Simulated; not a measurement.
The numbers below are computed, except where a source is named.
Species: Pt3+. Configuration: [Kr] 4d10 4f14 5s2 5p5.5 5d7 6s0.5 (fractional occupations, a model configuration). Level of theory: Dirac Kohn-Sham, PBEsol, spin-unpolarised, spherical densities, point nucleus; open shells fill j = l - 1/2 first (a radial shooting solver on a logarithmic mesh with Libxc functionals).

Normalised radial functions P(r) = r R(r) (large component), r in bohr:

```
   r/bohr * 5d3/2 (the largest magnitude, 0.924, reaches the edge; | marks zero)
0.0006444                             *
0.0008733                             *
 0.001184                             *
 0.001604                             *
 0.002174                             *
 0.002946                             *
 0.003961                             *
 0.005369                             *
 0.007276                             *
 0.009861                             *
  0.01336                             *
  0.01811                             |*
  0.02455                             |*
  0.03327                             | *
  0.04509                             |   *
   0.0611                             |     *
  0.08215                             |       *
   0.1113                             |        *
   0.1509                             |     *
   0.2045                           * |
   0.2771                   *         |
   0.3756                *            |
   0.5091                        *    |
   0.6899                             |         *
    0.935                             |                       *
    1.267                             |                          *
    1.717                             |                    *
    2.309                             |           *
    3.129                             |    *
    4.241                             |*
    5.748                             *
     7.79                             *
```

5d3/2: eigenvalue -41.602 eV, 2 radial nodes at r = 0.193, 0.564 bohr, <r> = 1.44 bohr, 90 % of the charge inside 2.17 bohr.

The calculation behind this took 0.2 s of wall time on one thread (processor not recorded).
